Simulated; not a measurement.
Results at the PBE0-D4/def2-TZVP geometry: LUMO energy (PBE0/def2-TZVPP) -1.90 eV; size of the dipole moment (PBE/def2-TZVPP) 1.80 D; HOMO energy (PBE/def2-TZVPP) -5.81 eV.

Each molecule was computed in one conformer, which needn't be the lowest.

Question: Which molecule gave them?
A. `C=COC=O`
B. `C[SiH](O)[Al]1[O][AlH]1`
C. `C[SiH2][B]([AlH2])[SiH3]`
D. `[SiH3]C[BH][AlH][SiH3]`

Answer: D. The others give `C[SiH](O)[Al]1[O][AlH]1`: -1.71, 2.25, -4.59; `C=COC=O`: -0.69, 1.67, -6.50; `C[SiH2][B]([AlH2])[SiH3]`: -3.02, 0.94, -6.08.

Wall-clock times of runs on species here: PBE0-D4/def2-TZVP vibrational analysis (3 runs), 2.3 to 5.1 min each. They ran on 2 to 4 threads of Arm Neoverse V1 or Intel Xeon Platinum 8488C. Shared hosts; development build.
